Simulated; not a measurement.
Rn, 86 electrons, occupied as [Hg] 6p5 6d1 (not the ground configuration).

Method: scalar-relativistic Kohn-Sham, BLYP, spin-polarised, spherical densities, point nucleus; open shells are filled with parallel spins first (spin-orbit coupling, left out, can overturn this in heavy ions); computed with a radial shooting solver on a logarithmic mesh with Libxc functionals.

Energy parts (eV):
total: -641029.35
kinetic: 735754.47
electron-nucleus: -1608529.17
Hartree: 243186.97
exchange-correlation: -11441.62

Orbitals (lengths in bohr, moments of r in powers of bohr; <r^-3> diverges for s and p1/2):
orbital  occ.  eigenvalue (eV)  <r^-3>       <r^4>
1s up       1        -98666.28       -   2.775e-07
1s down     1        -98666.25       -   2.775e-07
2s up       1        -17970.38       -  0.00003925
2s down     1        -17970.37       -  0.00003925
2p up       3        -15232.03   35880  0.00003375
2p down     3        -15232.01   35880  0.00003375
3s up       1        -4410.433       -    0.001397
3s down     1        -4410.419       -    0.001397
3p up       3        -3636.551    8477    0.001599
3p down     3        -3636.535    8477    0.001599
3d up       5        -2896.884   995.3    0.001228
3d down     5        -2896.868   995.3    0.001228
4s up       1        -1054.634       -     0.02952
4s down     1        -1054.609       -     0.02952
4p up       3        -801.3877    2143     0.04013
4p down     3        -801.3617    2143     0.04013
4d up       5        -523.7633   225.5     0.05229
4d down     5        -523.7343   225.5     0.05228
4f up       7        -221.1525   47.98     0.07194
4f down     7        -221.1205   47.99     0.07192
5s up       1        -206.2028       -      0.6188
5s down     1        -206.1314       -      0.6187
5p up       3        -132.2596   447.1       1.057
5p down     3        -132.1903   447.1       1.055
5d up       5         -50.7411   34.50       2.803
5d down     5         -50.6173   34.60       2.772
6s up       1         -26.2031       -       21.44
6s down     1         -25.6549       -       21.27
6p up       3         -11.4627   52.06       65.56
6p down     2         -10.8247   52.16       67.38
6d up       1          -0.5776  0.5643        8525

The highest occupied level is 6d up at -0.578 eV. Spin moment in Bohr magnetons: 2.

Cost: the run behind this took 0.49 s on one thread (processor not recorded).
